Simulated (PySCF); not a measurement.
## Db⁶⁴⁺: ionisation energy

Db⁶⁴⁺ [Kr] 4d5 [4d3/2^4 4d5/2^1, M_J = 5/2] → Db⁶⁵⁺ [Kr] 4d4 [4d3/2^4, M_J = 0], as a difference of total energies. Calculation: PySCF 2.14, in an uncontracted even-tempered set (15 s from 12 bohr⁻², ratio 2.8; 14 p from 16 bohr⁻², ratio 2.8; 9 d from 16 bohr⁻², ratio 2.8; 3 f from 60 bohr⁻², ratio 3); the two-component X2C-1e Hamiltonian. Correlated levels: [Ar] 3d10 frozen; the 86 highest virtual spinors dropped. "Screened" scales the spin-orbit matrix elements by Boettger's factors to mimic the two-electron term; Breit and QED terms are absent.

```tsv
method	ionisation energy (eV)
GHF (spin-free)	4474.6
GMP2 (spin-free)	4474.4
GHF (screened spin-orbit)	4408.7
GMP2 (screened spin-orbit)	4408.4
```

Breit and QED terms and the two-electron picture change are absent.

The spin-free rows relax to the high-spin LS determinant and lack the spin-orbit shift.

The labels give the starting determinants; with spin-orbit coupling the two ends relaxed to ⟨J²⟩ = 8.75, ⟨L²⟩ = 7.62, ⟨S²⟩ = 2.88 and ⟨J²⟩ = 0.00, ⟨L²⟩ = 2.82, ⟨S²⟩ = 2.82.

For comparison: 4411 ± 24 eV (theoretical estimate listed by NIST; NIST Atomic Spectra Database, ionization energies).
